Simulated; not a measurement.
Coulomb parameter of the 5f shell of the berkelium ion Bk+ in the model configuration [Rn] 5f7.5 7s1 7p1.5, as a second difference U = [E(n + 0.25) + E(n - 0.25) - 2 E(n)] / (0.25)^2 with all orbitals relaxed. "Bare": the charge of the atom changes with n. "Screened": the 7p shell takes up the change at fixed total charge, which measures U(5f,5f) + U(7p,7p) - 2 U(5f,7p). All-electron calculation, scalar-relativistic Kohn-Sham, PBEsol, spin-unpolarised, spherical densities, point nucleus. Program: a radial shooting solver on a logarithmic mesh with Libxc functionals.

case,configuration,E - E(n) (eV)
start,[Rn] 5f7.5 7s1 7p1.5,0.000
bare +0.25,[Rn] 5f7.75 7s1 7p1.5,-4.774
bare -0.25,[Rn] 5f7.25 7s1 7p1.5,5.605
screened +0.25,[Rn] 5f7.75 7s1 7p1.25,-3.162
screened -0.25,[Rn] 5f7.25 7s1 7p1.75,3.540

U(bare) = 13.283 eV, U(screened by 7p) = 6.045 eV, against the Slater integral F0(5f,5f) = 21.629 eV with frozen orbitals.

Timing: 5 timed runs behind this took 0.17 to 0.18 s of wall time each (median 0.17 s), on one thread (processor not recorded).
